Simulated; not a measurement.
Program: an electronic-structure code.

Input:

```yaml
crystal:
  periodic: [false, false, false]
  atoms:
    - { symbol: Sn, position_ang: [-0.772764, 1.912129, 0.625778] }
    - { symbol: H, position_ang: [-1.248152, 0.272625, 0.80905] }
    - { symbol: H, position_ang: [-0.7009, 2.328596, -1.032247] }
    - { symbol: H, position_ang: [-2.02387, 2.862729, 1.337395] }
    - { symbol: H, position_ang: [0.684715, 2.236698, 1.445529] }
    - { symbol: H, position_ang: [0.94182, -0.698139, -0.599429] }
    - { symbol: O, position_ang: [1.361265, 0.171364, -0.684723] }
    - { symbol: H, position_ang: [-0.541004, -1.789193, 0.334379] }
    - { symbol: "N", position_ang: [0.015026, -2.577316, 0.012438] }
    - { symbol: H, position_ang: [1.287719, 0.381405, -1.62216] }
    - { symbol: H, position_ang: [0.035816, -2.598202, -1.002639] }
    - { symbol: H, position_ang: [0.960326, -2.502597, 0.376729] }
basis:
  gaussian: { orbitals: def2-SVP }
hamiltonian:
  xc: pbe0
  dispersion: d4
neb:
  order_check: false
  images: 5
  f_tol: 0.05
  max_iterations: 8
  final_atoms:
    - { symbol: Sn, position_ang: [-0.772764, 1.912129, 0.625778] }
    - { symbol: H, position_ang: [-1.248152, 0.272625, 0.80905] }
    - { symbol: H, position_ang: [-0.7009, 2.328596, -1.032247] }
    - { symbol: H, position_ang: [-2.02387, 2.862729, 1.337395] }
    - { symbol: H, position_ang: [0.684715, 2.236698, 1.445529] }
    - { symbol: H, position_ang: [0.94182, -0.698139, -0.599429] }
    - { symbol: O, position_ang: [1.361265, 0.171364, -0.684723] }
    - { symbol: H, position_ang: [-0.541004, -1.789193, 0.334379] }
    - { symbol: "N", position_ang: [0.015026, -2.577316, 0.012438] }
    - { symbol: H, position_ang: [1.287719, 0.381405, -1.62216] }
    - { symbol: H, position_ang: [0.035816, -2.598202, -1.002639] }
    - { symbol: H, position_ang: [0.960326, -2.502597, 0.376729] }
  initial_path: idpp
```

Run as:

```bash
$ dft run input.yaml --threads 2 --pin off --max-ram 3072MiB --backend cpu --events-out ev --progress --plain --runs-dir out
```

Does this input run?

The input was rejected before any iteration.

```
Error: invalid value for `neb.final_atoms`: is identical to crystal.atoms — the two endpoints must differ for a path to exist
```

Cost: the PBE0-D4/def2-SVP path search behind this (12 atoms in its input) lasted 0.02 s of wall time on 2 threads of Arm Neoverse V2. The host was shared with other jobs. The program was a development build.
